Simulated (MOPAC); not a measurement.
MOPAC input (AM1):

```
AM1 FORCE THERMO(298,298) PRECISE LET UHF MS=0.5 GEO-OK AUX(PRECISION=9) THREADS=1
ISn

Sn   -0.00000000 1   -0.00000000 1   -1.17606013 1
I     0.00000000 1    0.00000000 1    1.09604995 1
```

Output:

```
 *******************************************************************************
 **                                                                           **
 **                              MOPAC v23.2.5                                **
 **                                                                           **
 *******************************************************************************
 ** MOPAC's Digital Object Identifier: https://doi.org/10.5281/zenodo.6511958 **
 **                                                                           **
 ** Please cite the open-source release paper for use of this MOPAC version:  **
 ** J. E. Moussa and J. J. P. Stewart (2026)                                  **
 ** MOPAC: An open-source semiempirical molecular orbital program             **
 ** J. Open Source Softw., 11(119), 8025, https://doi.org/10.21105/joss.08025 **
 *******************************************************************************

                              AM1 CALCULATION RESULTS

 *******************************************************************************
 *  AM1        - The AM1 Hamiltonian to be used
 *  GEO-OK     - OVERRIDE INTERATOMIC DISTANCE AND OTHER SAFETY CHECKS
 *  UHF        - UNRESTRICTED HARTREE-FOCK CALCULATION
 *  MS=        - IN MECI, MAGNETIC COMPONENT OF SPIN =  0.5
 *  LET        - OVERRIDE SOME SAFETY CHECKS
 *  PRECISE    - TIGHTER CRITERIA TO BE USED
 *  FORCE      - FORCE CALCULATION SPECIFIED
 *  AUX        - OUTPUT AUXILIARY INFORMATION
 *  THERMO     - THERMODYNAMIC QUANTITIES TO BE CALCULATED
 *******************************************************************************
AM1 FORCE THERMO(298,298) PRECISE LET UHF MS=0.5 GEO-OK AUX(PRECISION=9) THREADS=1
 ISn

   ATOM   CHEMICAL          X               Y               Z
  NUMBER   SYMBOL      (ANGSTROMS)     (ANGSTROMS)     (ANGSTROMS)

     1      Sn         -0.00000000  *  -0.00000000  *  -1.17606013  *
     2       I          0.00000000  *   0.00000000  *   1.09604995  *

          CARTESIAN COORDINATES

    NO.       ATOM           X           Y           Z

     1        Sn         -0.0000     -0.0000     -1.1761
     2         I          0.0000      0.0000      1.0960

 Sn: (AM1): J. J. P. STEWART, J. MOL. MOD., 10, 155-164 (2004)
  I: (AM1): M.J.S. DEWAR AND E. G. ZOEBISCH, THEOCHEM, 180, 1 (1988).

           Empirical Formula: Sn I  =     2 atoms

      MOLECULAR POINT GROUP   :   C*v

          UHF CALCULATION, NO. OF ALPHA ELECTRONS =    6
                           NO. OF BETA  ELECTRONS =    5

          HEAT OF FORMATION =      46.179637 KCALS/MOLE

          CARTESIAN COORDINATE DERIVATIVES

   NUMBER  ATOM         X            Y            Z

     1      Sn      0.022648     0.000000     0.000000
     2       I     -0.022648     0.000000     0.000000

 DIPOLE           X         Y         Z       TOTAL
 POINT-CHG.     1.173     0.000    -0.000     1.173
 HYBRID        -0.269    -0.000    -0.000     0.269
 SUM            0.905    -0.000    -0.000     0.905

          GRADIENT NORM =   0.03203

          MOLECULAR WEIGHT =  245.59

          ROTATIONAL CONSTANTS IN CM(-1)

          A =    0.00000000   B =    0.05324333   C =    0.05324333

           PRINCIPAL MOMENTS OF INERTIA IN UNITS OF 10**(-40)*GRAM-CM**2

          A =        0.0000   B =      525.7513   C =      525.7513

          ORIENTATION OF MOLECULE IN FORCE CALCULATION

    NO.       ATOM         X         Y         Z

     1         Sn      -1.1741    0.0000    0.0000
     2          I       1.0981    0.0000   -0.0000

    FIRST DERIVATIVES WILL BE USED IN THE CALCULATION OF SECOND DERIVATIVES

    FOR POINT-GROUP C*v  THERE ARE  84 UNIQUE SYMMETRY FUNCTIONS.

(To convert to Hartree/Bohr^2, multiply by (10^(-21) x N x a0^2)/(4.184 x 627.51) =  0.0642)

           FORCE MATRIX IN MILLIDYNES/ANGSTROM

                 Sn  1       I  2
 ------------------------------
    Sn    1   1.594392
     I    2   1.594376   1.594359

          HEAT OF FORMATION =      46.179637 KCALS/MOLE

          ZERO POINT ENERGY       0.300 KCAL/MOL

           NORMAL COORDINATE ANALYSIS (Total motion = 1 Angstrom)

   Root No.       1

                 1 Sig

                 210.1

           1    0.5167
           2    0.0000
           3   -0.0000
           4   -0.4833
           5   -0.0000
           6    0.0000

           MASS-WEIGHTED COORDINATE ANALYSIS (NORMAL COORDINATES)

   Root No.       1

                 1 Sig

                 210.1

           1    0.7188
           2    0.0000
           3   -0.0000
           4   -0.6952
           5   -0.0000
           6    0.0000

          DESCRIPTION OF VIBRATIONS

 VIBRATION          1    1Sig        ATOM PAIR     ENERGY CONTRIBUTION    RADIAL
 FREQUENCY           210.06         Sn1 -- I 2        +100.0% (100.0%)    100.0%
 TRANSITION DIPOLE   1.9397
 TRAVEL (Ang.)       0.0723
 REDUCED MASS       61.3299
 EFFECTIVE MASS    122.6256
 FORCE CONSTANT      1.5944

      SYMMETRY NUMBER FOR POINT-GROUP C*v =  1

          SYSTEM IS A GROUND STATE

 ISn

          MOLECULE IS LINEAR

          THERE ARE  1 GENUINE VIBRATIONS IN THIS SYSTEM
          THIS THERMODYNAMICS CALCULATION IS LIMITED TO
          MOLECULES WHICH HAVE NO INTERNAL ROTATIONS

                    CALCULATED THERMODYNAMIC PROPERTIES
                                          *
   TEMP. (K)   PARTITION FUNCTION   H.O.F.    ENTHALPY  HEAT CAPACITY ENTROPY
                                   KCAL/MOL   CAL/MOLE    CAL/K/MOL  CAL/K/MOL

 298.00  VIB.     0.1569D+01                   341.8056     1.8253     2.0423
         ROT.     0.3890D+04                   592.1869     1.9872    18.4138
         INT.     0.6104D+04                   933.9925     3.8125    20.4561
         TRA.     0.3721D+28                  1480.4672     4.9680    42.3941
         TOT.                       46.180    2414.4597     8.7805    62.8501

   *: NOTE: HEATS OF FORMATION ARE RELATIVE TO THE
            ELEMENTS IN THEIR STANDARD STATE AT 298K
              (=  Standard Enthalpy of Formation).

            Hvib:  Zero-point energy is not included.
                   frequencies of less than zero cm-1 are not included.
            Hrot = (3/2)RT
            Htra = (3/2)RT + pV = (5/2)RT

            Heat capacity is Cp, not Cv

          For more information, see: HTTP://OpenMOPAC.net/Manual/thermochemistry.html

           FORCE CONSTANT IN CARTESIAN COORDINATES (Millidynes/A)

    ATOM   CHEMICAL       X               Y               Z
   NUMBER   SYMBOL  FORCE CONSTANT  FORCE CONSTANT  FORCE CONSTANT

      1      Sn        1.594376        0.000305        0.000305
      2       I        1.594376        0.000305        0.000305

 **********************
 *                    *
 * JOB ENDED NORMALLY *
 *                    *
 **********************

 == MOPAC DONE ==
```
